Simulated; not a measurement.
Results at the PBE0-D4/def2-TZVP geometry: zero-point energy (PBE0-D4/def2-TZVP) 119.8 kJ/mol; LUMO energy (B3LYP/def2-TZVPP) -0.20 eV; size of the dipole moment (PBE/def2-TZVPP) 1.73 D.

Each molecule was computed in one conformer, which needn't be the lowest.

Question: Which molecule gave them?
A. `CN(C)BF`
B. `BN(C)C`
C. `FBO[SiH3]`
D. `BO`

Answer: C. The others give `BO`: 93.0, -0.69, 1.59; `CN(C)BF`: 260.7, 0.52, 2.36; `BN(C)C`: 275.3, -0.08, 2.11.

B3LYP here is the variant with VWN-RPA as its local correlation; programs differ in this.

Wall times of runs on species here: PBE0-D4/def2-TZVP vibrational analysis (4 runs), 13 s to 5 min each. They ran on 2 to 4 threads of AMD EPYC 7R13 or Intel Xeon 6975P-C (where recorded). Some shared hosts; development build.
